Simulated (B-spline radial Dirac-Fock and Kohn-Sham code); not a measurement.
Radiative decay of the 1s hole in Fm⁶⁺

System: the Fm⁶⁺ ion in the configuration [Rn] 5f8.

Level of theory: independent-particle rates on relativistic LDA orbitals of the hole state (multipoles up to L = 3, Coulomb Auger matrix elements, transition energies from Dirac-Fock); a radial atomic solver.

```
line  multipole  energy (eV)  rate (s⁻¹)  share (%)
K-L1         M1     114333.1    4.21e+14      0.219
K-L2         E1     115276.8    5.86e+16       30.4
K-L3         E1     121051.1    8.98e+16       46.7
K-M1         M1     134701.2    1.36e+14     0.0707
K-M2         E1     135131.0    1.04e+16       5.39
K-M3         E1     136500.9    2.09e+16       10.8
K-M4         E2     137161.7    4.40e+14      0.229
K-M5         E2     137422.0    4.76e+14      0.247
K-N1         M1     139957.9    4.10e+13     0.0213
K-N2         E1     140157.3    2.65e+15       1.38
K-N3         E1     140532.5    5.64e+15       2.93
K-N4         E2     140845.4    1.38e+14     0.0716
K-N5         E2     140912.0    1.50e+14     0.0780
K-O2         E1     141545.5    6.97e+14      0.362
K-O3         E1     141641.9    1.48e+15      0.770
K-O4         E2     141768.2    3.29e+13     0.0171
K-O5         E2     141782.9    3.56e+13     0.0185
K-P2         E1     141897.3    1.46e+14     0.0758
K-P3         E1     141917.3    3.01e+14      0.157
```

The listed lines hold 100.0 % of the radiative rate. The radiative width is 127 eV in the length form and 130 eV in the velocity form; the two differ because the transition energies are not eigenvalue differences of the potential that gave the orbitals. Kα2/Kα1 is 0.652 and Kβ/Kα is 0.294.

Values without a named source are computed, but for edge energies of neutral atoms, which are taken from tables.
